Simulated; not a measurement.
All-electron atom: the polonium ion Po28+ in [Kr] 4d10 4f10. All-electron calculation, scalar-relativistic Kohn-Sham, exchange-only LDA, spin-polarised, spherical densities, point nucleus; open shells are filled with parallel spins first (spin-orbit coupling, left out, can overturn this in heavy ions). Program: a radial shooting solver on a logarithmic mesh with Libxc functionals.

Radial electron density D(r) = 4 pi r^2 rho(r):

```
   r/bohr * D(r) (the largest magnitude, 157, reaches the edge; | marks zero)
 0.001406 |       *
 0.001787 |          *
  0.00229 |              *
 0.002911 |                  *
 0.003731 |                        *
 0.004743 |                             *
 0.006078 |                                   *
 0.007726 |                                       *
 0.009901 |                                        *
  0.01259 |                                       *
  0.01613 |                                     *
   0.0205 |                                    *
  0.02628 |                                       *
   0.0334 |                                               *
   0.0428 |                                                      *
  0.05441 |                                                      *
  0.06973 |                                               *
  0.08864 |                                           *
   0.1136 |                                                 *
   0.1444 |                                                   *
   0.1851 |                                      *
   0.2352 |                            *
   0.3015 |                               *
   0.3832 |                              *
   0.4911 |                 *
   0.6243 |     *
      0.8 |*
    1.017 *
    1.303 *
```

D(r) has 4 maxima, at r = 0.0101, 0.0483, 0.133, 0.340 bohr, and minima at 0.0199, 0.0859, 0.247 bohr, inside which lie 1.86, 11.00, 30.19 electrons.

Run time: the run behind this took 0.23 s of wall time on one thread (processor not recorded).
